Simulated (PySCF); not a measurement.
**Md(82+): ionisation energy**

Md(82+) [Ar] 3d1 (2D) → Md(83+) [Ar] (1S), as a difference of total energies. Calculation: PySCF 2.14, in an even-tempered Gaussian basis (16 s from 30 bohr⁻², ratio 2.5; 13 p from 39 bohr⁻², ratio 2.5; 7 d from 39 bohr⁻², ratio 2.5; 4 f from 140 bohr⁻², ratio 2.7; 3 g from 200 bohr⁻², ratio 2.7); scalar relativity by spin-free X2C-1e. Correlated levels: outer shells: [Ne] frozen; virtual orbitals above 40 to 60 times the deepest correlated orbital energy dropped. The calculations carry no spin-orbit coupling.

```csv
method,ionisation energy (eV)
UHF,11371.2
LDA,11370.3
PBE,11373.4
PBE0,11373.3
r2SCAN,11374.5
r2SCANh,11374.4
M06-L,11373.5
MP2 (outer shells),11371.1
SCS-MP2 (outer shells),11371.1
```

A first-order spin-orbit estimate (lowest level to lowest level, LS coupling) adds 193.5 eV.

Breit and QED terms and the two-electron picture change are absent.

First order in ζ underestimates the shift of j = l − 1/2 levels at high Z.

For comparison: 11560 ± 170 eV (theoretical estimate listed by NIST; NIST Atomic Spectra Database, ionization energies).
